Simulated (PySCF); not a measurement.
Two species compared at the same levels of theory.

First species: CClF3.
Cartesian coordinates in Å at the PBE0-D3(BJ)/def2-SVP level; atoms count from 1:
```xyz
5
CClF3 angstrom
F     -0.6415   -0.2154   -1.1662
C     -0.0793    0.0008    0.0066
F     -0.4777    1.1732    0.4591
F     -0.4746   -0.9352    0.8464
Cl     1.6730   -0.0233   -0.1459
```

Second species: BiMe2Ph, C8H11Bi.
SMILES: `[CH3][Bi]([CH3])[C]1=CC=CC=C1`

Levels: B3LYP/def2-SVPD for HOMO energy, LUMO energy, HOMO–LUMO gap and static isotropic polarisability; TDDFT B3LYP/def2-SVPD for lowest singlet excitation; TDA B3LYP/def2-SVPD for lowest triplet excitation (Tamm–Dancoff). Geometries: PBE0-D3(BJ)/def2-SVP. Each structure is a single optimised conformer of the isolated species (atoms past krypton carry core potentials, spin–orbit coupling is left out). Electronic properties by PySCF.

```csv
property,column X,column Y
HOMO energy,-9.87 eV,-6.59 eV
LUMO energy,-0.56 eV,-0.73 eV
HOMO–LUMO gap,9.31 eV,5.86 eV
lowest singlet excitation,7.87 eV,5.06 eV
lowest triplet excitation (Tamm–Dancoff),7.01 eV,4.09 eV
static isotropic polarisability,31.3 au,147.4 au
```

Question: Which column belongs to which species?

Answer: Column X is the first species and column Y the second. The first has 5 atoms and 50 electrons, the second 20 and 142.

Question: How does each property change from the first species to the second?

Answer: HOMO energy +3.28 eV; LUMO energy -0.17 eV; HOMO–LUMO gap -3.45 eV; lowest singlet excitation -2.81 eV; lowest triplet excitation (Tamm–Dancoff) -2.92 eV; static isotropic polarisability +116.1 au.

On the first: The polarisability is 4.64 Å³ as a volume (1 au = 0.148185 Å³), or 0.63 au for each of the 50 electrons. S1 lies 1.44 eV below the HOMO–LUMO gap.

On the second: S1 lies 0.80 eV below the HOMO–LUMO gap; its leading configuration is HOMO→LUMO, weight 0.94. The 10 singlets span 5.06 to 6.06 eV, and their oscillator strengths add up to 0.53. Atoms past krypton carry effective core potentials; spin–orbit coupling is left out.

Cost: of two timed runs behind this (TDDFT B3LYP/def2-SVPD; inputs of 5 to 20 atoms), the shorter took 12 s of wall time and the longer 1.8 min, on one thread of Arm Neoverse V1 or Arm Neoverse V2. The hosts were shared with other jobs, which can slow a run.
